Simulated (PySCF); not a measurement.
## W(SeMe2)(CO)5: computed shieldings and shifts

W(SeMe2)(CO)5, C7H6O5SeW.

Cartesian coordinates in Å; atom numbers follow the order of the lines, from 1:
```xyz
20

W     0.6314   -0.0457   -1.1194
Se    0.4010    0.0129    1.5521
C    -0.8888   -1.3816    1.9619
C    -0.7738    1.5205    1.9052
H    -1.7737   -1.2721    1.3215
H    -1.1636   -1.3235    3.0236
H    -0.4003   -2.3423    1.7554
H    -1.6659    1.4543    1.2697
H    -1.0471    1.5279    2.9686
H    -0.2107    2.4298    1.6591
C     0.7990   -0.0926   -3.1137
O     0.8843   -0.1207   -4.2604
C     2.6885   -0.1080   -0.9418
O     3.8302   -0.1382   -0.8635
C    -1.4126    0.0206   -1.2541
O    -2.5596    0.0574   -1.2971
C     0.6981    2.0112   -1.1581
O     0.7278    3.1573   -1.1775
C     0.5684   -2.1036   -1.0784
O     0.5299   -3.2493   -1.0535
```

GIAO calculations in PySCF 2.14.0 with density-fitted response routines on the PBE0-D3(BJ)/def2-SVP structure: isolated species, scalar relativity only through the core potential, equivalent atoms averaged; basis pcSseg-1 (def2-TZVP on W).

(1) Give the isotropic shieldings (ppm) with KT2, PBE0.

(2) And the chemical shifts, against references computed in the same way?

(3) Which part of the shielding of Se2 depends on the functional?

## Answers

(1) 
```csv
atoms,environment,KT2,PBE0
Se2,"selenium bonded to 2 C, W",1656,1712
O12,oxygen bonded to C,-71.1,-86.4
O14/O16/O18/O20,oxygen bonded to C,-57.6,-75.7
C11,"carbon bonded to O, W",-15.3,-36.6
C13/C15/C17/C19,"carbon bonded to O, W",-8.8,-30.6
C3/C4,"carbon bonded to Se, 3 H",155.6,158.4
H5/H6/H7/H8/H9/H10,hydrogen on a carbon bonded to Se,29.09,29.22
HOMO–LUMO gap (eV),–,2.92,4.46
```

(2) 
| atoms | nucleus, reference | KT2 | PBE0 |
| --- | --- | --- | --- |
| Se2 | ⁷⁷Se, Me2Se | 65 | 58 |
| O12 | ¹⁷O, H2O | 401.7 | 421.0 |
| O14/O16/O18/O20 | ¹⁷O, H2O | 388.2 | 410.3 |
| C11 | ¹³C, TMS | 198.6 | 221.0 |
| C13/C15/C17/C19 | ¹³C, TMS | 192.1 | 215.0 |
| C3/C4 | ¹³C, TMS | 27.6 | 26.0 |
| H5/H6/H7/H8/H9/H10 | ¹H, TMS | 2.09 | 2.05 |

(3) Diamagnetic: KT2 3005, PBE0 3001 ppm; paramagnetic: KT2 -1349, PBE0 -1289 ppm. The diamagnetic part, set mainly by inner electrons, hardly moves; the paramagnetic part goes with low-lying magnetically allowed excitations and carries the spread.

W is described by an effective core potential, so it has no shielding of its own here; spin–orbit effects on the atoms bonded to it, which can be large, are absent, and the values of these neighbours are rough. Relativistic effects, spin–orbit coupling among them, are left out; they matter for Se and for the light atoms bonded to it. Unscaled 17O shifts of doubly bonded oxygen tend to come out too high, by tens of ppm or more. Experimental scales use liquid or dissolved standards, which lie at an offset from isolated H2O (liquid H2O: subtract about 36 ppm).

Wall times with 20 atoms in the input: KT2/pcSseg-1 W:def2-TZVP NMR shielding, 97 s; PBE0/pcSseg-1 W:def2-TZVP NMR shielding, 1.7 min. They ran on 2 threads of Intel Xeon Platinum 8488C. The times give a sense of scale, and aren't a controlled comparison. The hosts were shared with other jobs.
